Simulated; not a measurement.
Reaction (ligand exchange at the Si–C bond): `FC1=C([SiH3])N1` + `C=C[SiH](C)O` → `C=C[SiH](C)O[SiH3]` + `FC1=CN1`

Calculated with an electronic-structure code (gas phase, PBE0-D4/def2-TZVP geometries, no zero-point term in ΔE). CCSD(T)/CBS is the MP2 limit (def2-TZVPP, def2-QZVPP) plus CCSD(T) − MP2 in def2-TZVPP, frozen cores. DFT in def2-TZVPP. B3LYP here is the variant with VWN-RPA as its local correlation; programs differ in this. HSE06 is defined as in plane-wave codes. Each species was taken in one conformer, which may not be the lowest.

Question: Is it downhill or uphill in electronic energy at CCSD(T)/CBS, and by how much? (Estimate.)

Answer: Computed: Downhill: ΔE = -65.8 kJ/mol.

Question: What do these levels give: B97M-V, B3LYP-D4, r2SCAN0-D4, ωB97X-V, ωB97M-V, BLYP, HSE06, LC-ωPBE, RPA@PBE/def2-TZVPP, CCSD(T)/def2-SVP, HF/def2-QZVPP, MP2/def2-QZVPP? (Estimate.)

Answer: the program gave: B97M-V -61.0, B3LYP-D4 -64.9, r2SCAN0-D4 -63.3, ωB97X-V -67.3, ωB97M-V -65.6, BLYP -52.7, HSE06 -53.9, LC-ωPBE -65.6, RPA@PBE/def2-TZVPP -64.5, CCSD(T)/def2-SVP -60.6, HF/def2-QZVPP -83.8, MP2/def2-QZVPP -64.3 kJ/mol.

Largest T1 diagnostic among the species: 0.014.

From BLYP to BHLYP (50 % exact exchange), in def2-TZVPP and without D4, ΔE moves by −18.3 kJ/mol. The D4 term adds −4.6 kJ/mol with B3LYP and −2.9 kJ/mol with PBE0; it sums over pairs of atoms, weighted by their polarisabilities, and B3LYP, whose exchange is more repulsive, gets the larger term.

Wall times of runs on species here (6 to 16 atoms): LC-wPBE/def2-TZVPP single point (3 runs), 1.2 to 24 s each on 2 to 3 threads, plus one NVIDIA H100 GPU for one of the runs; PBE0-D4/def2-TZVP vibrational analysis (4 runs), 35 s to 7.6 min each on 2 to 4 threads, plus one NVIDIA H100 GPU for one of the runs. They ran on Arm Neoverse V1 or Arm Neoverse V2 (where recorded). Some hosts and some GPUs were shared with other jobs. The program was a development build.
